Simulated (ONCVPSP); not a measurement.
# Scattering properties, ONCV potential for Ni (Z = 28)

- Element: Ni
- Generator: ONCVPSP 4.0.1
- Type: optimised norm-conserving Vanderbilt (ONCV)
- Functional: PW91
- Relativity: scalar-relativistic
- Frozen core: [Ne]
- Valence charge: 18
- Reference configuration: 3s2 3p6 3d8 4s2
- Partial waves: 3s+4s: rc 1.10 bohr, ncon 4, nbas 9, qcut 8.6 1/bohr, 2 projectors; 3p: rc 0.85 bohr, ncon 4, nbas 8, qcut 8.5 1/bohr, 2 projectors, debl 3.6 Ha; 3d: rc 1.20 bohr, ncon 3, nbas 7, qcut 15.5 1/bohr, 2 projectors, debl 1 Ha
- Local potential: polynomial inside 0.80 bohr (lpopt 5, dvloc0 4 Ha)
- Core correction: Teter function, fcfact 3.75, rcfact 1.6

The phase is arctan(r·R′/R) of the radial function R(r), unwrapped; energies in Ha, scanned from -6 to 5 Ha. A pole is an energy at which the radial function vanishes at the test radius. The pseudo phase is shifted by a multiple of π to meet the all-electron one at the reference energy, and phase errors are pseudo minus all-electron; the curves can meet again beyond the range given. Levels narrower than the energy grid can be missing from the lists of poles.

```tsv
channel	radius (bohr)	reference energy (Ha)	poles, all-electron	poles, pseudo	unbroken range about the reference energy with phases within 0.05 rad	phase error 1 Ha above the reference energy (rad)
s	1.12	-0.21	-2.71	-2.71	the whole range	-0.000
p	0.86	-2.63	2.46	2.46	the whole range	-0.000
d	1.22	-0.33	0.81	0.81	the whole range	-0.000
```

Phases in the d channel:

```
E (Ha)  all-electron  pseudo
 -5.96         1.255   1.255
 -5.68         1.244   1.244
 -5.40         1.232   1.232
 -5.12         1.218   1.218
 -4.84         1.203   1.203
 -4.56         1.186   1.186
 -4.28         1.167   1.167
 -4.00         1.144   1.144
 -3.72         1.117   1.117
 -3.44         1.085   1.085
 -3.16         1.047   1.047
 -2.88         0.998   0.998
 -2.60         0.936   0.936
 -2.32         0.852   0.853
 -2.04         0.737   0.737
 -1.76         0.568   0.568
 -1.48         0.316   0.316
 -1.20        -0.044  -0.044
 -0.92        -0.465  -0.465
 -0.64        -0.831  -0.831
 -0.36        -1.091  -1.091
 -0.08        -1.268  -1.268
  0.20        -1.392  -1.392
  0.48        -1.485  -1.485
  0.76        -1.558  -1.558
  1.04        -1.620  -1.620
  1.32        -1.675  -1.675
  1.60        -1.727  -1.727
  1.88        -1.777  -1.777
  2.16        -1.829  -1.829
  2.44        -1.885  -1.885
  2.72        -1.948  -1.948
  3.00        -2.021  -2.021
  3.28        -2.110  -2.109
  3.56        -2.221  -2.220
  3.84        -2.365  -2.363
  4.12        -2.554  -2.550
  4.40        -2.797  -2.791
  4.68        -3.085  -3.076
  4.96        -3.382  -3.372
```

Run time: the ONCVPSP run behind this needed 3.8 s of wall time on one thread (processor not recorded).
